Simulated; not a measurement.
# Molecular dynamics of CH2STe

input.yaml

```yaml
crystal:
  periodic: [false, false, false]
  atoms:
    - { symbol: C, position_ang: [-0.275534, 0.239631, -0.157792] }
    - { symbol: S, position_ang: [-0.357546, -1.150631, 0.949651] }
    - { symbol: Te, position_ang: [1.787377, -0.37834, 0.094639] }
    - { symbol: H, position_ang: [-0.495496, 1.209159, 0.271452] }
    - { symbol: H, position_ang: [-0.658801, 0.080171, -1.157939] }
magnetization:
  spin_polarized: true
basis:
  gaussian: { orbitals: def2-SVP }
hamiltonian:
  xc: hf
md:
  timestep: 1.0
  n_steps: 100
  ensemble: nve
  temperature: 50.0
  initial_velocities: maxwell_boltzmann
  seed: 786200
```

Command:

```bash
$ dft run input.yaml --threads 1 --pin off --max-ram 2048MiB --backend cpu --events-out ev --progress --plain --runs-dir out
```

It starts from a relaxed structure.

Output, in part (one step line in 4, the closing report, with atoms numbered from 0):

```
md step     0: t =     0.00 fs  T =    50.0 K  F+E_penalty+E_count = -19139.56320698 eV  E_kin = 0.019389 eV  conserved = -19139.54381798 eV  (102 SCF iters)
md step     4: t =     4.00 fs  T =    36.2 K  F+E_penalty+E_count = -19139.55761206 eV  E_kin = 0.014048 eV  conserved = -19139.54356399 eV  (51 SCF iters)
md step     8: t =     8.00 fs  T =    15.6 K  F+E_penalty+E_count = -19139.54927044 eV  E_kin = 0.006036 eV  conserved = -19139.54323397 eV  (54 SCF iters)
md step    12: t =    12.00 fs  T =    12.5 K  F+E_penalty+E_count = -19139.54811330 eV  E_kin = 0.004861 eV  conserved = -19139.54325241 eV  (51 SCF iters)
md step    16: t =    16.00 fs  T =    25.3 K  F+E_penalty+E_count = -19139.55340523 eV  E_kin = 0.009803 eV  conserved = -19139.54360246 eV  (56 SCF iters)
md step    20: t =    20.00 fs  T =    29.6 K  F+E_penalty+E_count = -19139.55524956 eV  E_kin = 0.011463 eV  conserved = -19139.54378657 eV  (52 SCF iters)
md step    24: t =    24.00 fs  T =    18.7 K  F+E_penalty+E_count = -19139.55081875 eV  E_kin = 0.007235 eV  conserved = -19139.54358346 eV  (57 SCF iters)
md step    28: t =    28.00 fs  T =     9.6 K  F+E_penalty+E_count = -19139.54699787 eV  E_kin = 0.003722 eV  conserved = -19139.54327559 eV  (52 SCF iters)
md step    32: t =    32.00 fs  T =    16.1 K  F+E_penalty+E_count = -19139.54949195 eV  E_kin = 0.006237 eV  conserved = -19139.54325498 eV  (50 SCF iters)
md step    36: t =    36.00 fs  T =    32.7 K  F+E_penalty+E_count = -19139.55625491 eV  E_kin = 0.012691 eV  conserved = -19139.54356353 eV  (52 SCF iters)
md step    40: t =    40.00 fs  T =    40.7 K  F+E_penalty+E_count = -19139.55953955 eV  E_kin = 0.015774 eV  conserved = -19139.54376591 eV  (52 SCF iters)
md step    44: t =    44.00 fs  T =    33.6 K  F+E_penalty+E_count = -19139.55664016 eV  E_kin = 0.013024 eV  conserved = -19139.54361625 eV  (48 SCF iters)
md step    48: t =    48.00 fs  T =    21.5 K  F+E_penalty+E_count = -19139.55163531 eV  E_kin = 0.008319 eV  conserved = -19139.54331604 eV  (49 SCF iters)
md step    52: t =    52.00 fs  T =    19.1 K  F+E_penalty+E_count = -19139.55064606 eV  E_kin = 0.007394 eV  conserved = -19139.54325212 eV  (52 SCF iters)
md step    56: t =    56.00 fs  T =    29.2 K  F+E_penalty+E_count = -19139.55486439 eV  E_kin = 0.011332 eV  conserved = -19139.54353252 eV  (51 SCF iters)
md step    60: t =    60.00 fs  T =    34.5 K  F+E_penalty+E_count = -19139.55713643 eV  E_kin = 0.013384 eV  conserved = -19139.54375233 eV  (51 SCF iters)
md step    64: t =    64.00 fs  T =    24.9 K  F+E_penalty+E_count = -19139.55327554 eV  E_kin = 0.009648 eV  conserved = -19139.54362769 eV  (50 SCF iters)
md step    68: t =    68.00 fs  T =    10.6 K  F+E_penalty+E_count = -19139.54744902 eV  E_kin = 0.004126 eV  conserved = -19139.54332299 eV  (52 SCF iters)
md step    72: t =    72.00 fs  T =    11.2 K  F+E_penalty+E_count = -19139.54758914 eV  E_kin = 0.004342 eV  conserved = -19139.54324711 eV  (50 SCF iters)
md step    76: t =    76.00 fs  T =    26.9 K  F+E_penalty+E_count = -19139.55397185 eV  E_kin = 0.010444 eV  conserved = -19139.54352738 eV  (52 SCF iters)
md step    80: t =    80.00 fs  T =    34.3 K  F+E_penalty+E_count = -19139.55705523 eV  E_kin = 0.013307 eV  conserved = -19139.54374842 eV  (107 SCF iters)
md step    84: t =    84.00 fs  T =    26.8 K  F+E_penalty+E_count = -19139.55402541 eV  E_kin = 0.010394 eV  conserved = -19139.54363108 eV  (50 SCF iters)
md step    88: t =    88.00 fs  T =    19.5 K  F+E_penalty+E_count = -19139.55090500 eV  E_kin = 0.007571 eV  conserved = -19139.54333440 eV  (50 SCF iters)
md step    92: t =    92.00 fs  T =    25.6 K  F+E_penalty+E_count = -19139.55317459 eV  E_kin = 0.009925 eV  conserved = -19139.54324996 eV  (50 SCF iters)
md step    96: t =    96.00 fs  T =    38.4 K  F+E_penalty+E_count = -19139.55842744 eV  E_kin = 0.014908 eV  conserved = -19139.54351908 eV  (50 SCF iters)
md step   100: t =   100.00 fs  T =    38.2 K  F+E_penalty+E_count = -19139.55856922 eV  E_kin = 0.014824 eV  conserved = -19139.54374494 eV  (108 SCF iters)
Total energy: -19139.55856922 eV, -703.3658041599 hartree
Atom 0 at    -0.278493     0.236689    -0.153109 Å, force    -0.107620     0.133061    -0.023671 eV/Å
Atom 1 at    -0.368914    -1.152474     0.952823 Å, force     0.184872    -0.001161    -0.077443 eV/Å
Atom 2 at     1.790685    -0.377519     0.093388 Å, force    -0.209552    -0.003906     0.115303 eV/Å
Atom 3 at    -0.532445     1.203170     0.276623 Å, force     0.154630    -0.124392    -0.080829 eV/Å
Atom 4 at    -0.643802     0.075930    -1.161406 Å, force    -0.022331    -0.003601     0.066640 eV/Å
Dipole moment:     0.011506     0.285414    -0.229950 e Å
```

The run went to its last step. The conserved energy stayed within 0.12 meV per atom of its start (net change 0.015 meV per atom), so the integration is sound. The temperature averaged 0.52 of the 50 K drawn at the start: a run that starts near a minimum puts about half its kinetic energy into the potential. A run of 0.1 ps of so small a system gives no equilibrium averages.

The same pairs are bonded in the first frame and the last. Pairs count as bonded within 1.25 times the sum of covalent radii (0.12 Å more for H–H).

Last frame:

```xyz
5
Properties=species:S:1:pos:R:3
C -0.279 0.237 -0.153
S -0.369 -1.153 0.953
Te 1.791 -0.378 0.093
H -0.532 1.203 0.277
H -0.644 0.076 -1.161
```

Time of the run: 3.1 min on 1 thread of Arm Neoverse V1, with other jobs on the host, peak memory 0.17 GiB.
